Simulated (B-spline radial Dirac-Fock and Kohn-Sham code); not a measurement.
## Magnetic form factor of the 4d shell of U⁵¹⁺

System: the U⁵¹⁺ ion, [Kr] 4d5.

These are calculated numbers from a radial finite-basis atomic code; the model is Dirac-Fock orbitals of the configuration average with a finite nucleus. ⟨j_K⟩ is the integral of the 4d radial density with the spherical Bessel function j_K(4πsr), s = sin θ/λ.

```
s (Å⁻¹)    ⟨j0⟩    ⟨j2⟩    ⟨j4⟩
      0  1.0000  0.0000  0.0000
   0.06  0.9971  0.0012  0.0000
   0.07  0.9960  0.0016  0.0000
   0.08  0.9948  0.0021  0.0000
    0.1  0.9919  0.0032  0.0000
   0.12  0.9884  0.0046  0.0000
   0.15  0.9819  0.0072  0.0000
   0.19  0.9711  0.0115  0.0000
   0.23  0.9579  0.0167  0.0001
   0.28  0.9382  0.0244  0.0002
   0.34  0.9101  0.0353  0.0005
   0.42  0.8657  0.0523  0.0011
   0.51  0.8077  0.0739  0.0022
   0.62  0.7277  0.1025  0.0046
   0.76  0.6168  0.1398  0.0096
   0.93  0.4784  0.1811  0.0190
   1.14  0.3183  0.2186  0.0360
   1.39  0.1641  0.2361  0.0618
```

Radial moments of the shell: ⟨r²⟩ = 0.1099, ⟨r⁴⟩ = 0.01762, ⟨r⁶⟩ = 0.003697 in powers of bohr.
